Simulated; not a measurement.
Program: an electronic-structure code.

Input file:

```yaml
crystal:
  periodic: [false, false, false]
  atoms:
    - { symbol: Ga, position_ang: [-1.452197, -0.277413, 0.391578] }
    - { symbol: "N", position_ang: [-0.098405, -1.287915, 1.340671] }
    - { symbol: H, position_ang: [-1.802935, -0.846338, -1.046822] }
    - { symbol: H, position_ang: [-2.337569, 0.691714, 1.269392] }
    - { symbol: H, position_ang: [0.735961, 0.085949, 0.561751] }
    - { symbol: O, position_ang: [0.380172, 0.885539, 0.032815] }
    - { symbol: C, position_ang: [1.040063, 1.035593, -1.227646] }
    - { symbol: H, position_ang: [0.070899, -2.248507, 1.018915] }
    - { symbol: H, position_ang: [-0.174332, -1.320725, 2.364653] }
    - { symbol: H, position_ang: [2.108639, 1.30112, -1.076579] }
    - { symbol: H, position_ang: [0.979803, 0.116883, -1.853741] }
    - { symbol: H, position_ang: [0.550002, 1.8642, -1.774986] }
basis:
  gaussian: { orbitals: def2-SVP }
hamiltonian:
  xc: revpbe
neb:
  order_check: false
  images: 7
  f_tol: 0.05
  max_iterations: 8
  optimiser: fire
  climbing: true
  final_atoms:
    - { symbol: Ga, position_ang: [-1.18094054, -0.06314394, 0.11210724] }
    - { symbol: "N", position_ang: [-0.11562092, -1.31041864, 1.53361159] }
    - { symbol: H, position_ang: [-1.6214992, -1.05443091, -1.05455257] }
    - { symbol: H, position_ang: [-2.17082281, 0.73147182, 1.06725246] }
    - { symbol: H, position_ang: [0.81006773, -0.86628091, 1.40710765] }
    - { symbol: O, position_ang: [0.47420526, 0.77361561, -0.15903301] }
    - { symbol: C, position_ang: [0.93832884, 1.22652175, -1.40526589] }
    - { symbol: H, position_ang: [-0.0286683, -2.3079623, 1.2997622] }
    - { symbol: H, position_ang: [-0.38666827, -1.23269323, 2.52263041] }
    - { symbol: H, position_ang: [2.0424157, 1.38966381, -1.36224452] }
    - { symbol: H, position_ang: [0.75224865, 0.5090733, -2.24708524] }
  initial_path: idpp
```

Run as:

```bash
$ dft run input.yaml --threads 2 --pin off --max-ram 3072MiB --backend cpu --events-out ev --progress --plain --runs-dir out
```

**Question.** Does this input run?

**Answer.** The input was rejected before any iteration.

```
Error: invalid value for `neb.final_atoms`: lists 11 atoms but crystal.atoms has 12 — the final endpoint must contain the same atoms in the same order
```

The revPBE/def2-SVP path search behind this (12 atoms in its input) lasted 0.03 s of wall time on 2 threads of Arm Neoverse V1. The host was shared, and the program was a development build.
